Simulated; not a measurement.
The gradient vanishes at this geometry of [SbBr2]+ (point group C2v).

```xyz
3

Sb     1.1910     0.6176     0.3609
Br    -0.8584     0.7714    -1.1613
Br    -0.3326    -1.3890     0.8003
```
Charge +1, spin multiplicity 3.

A frequency calculation with r2SCAN/def2-TZVP with def2 ECPs, unrestricted as run follows. What does it show?

Minimum. Modes (cm⁻¹): 118, 194, 258. At this level the state lies 39.9 kcal/mol above the end found at multiplicity 1. At this point <S²> = 2.01. Spin–orbit coupling is left out, which matters for heavy atoms.
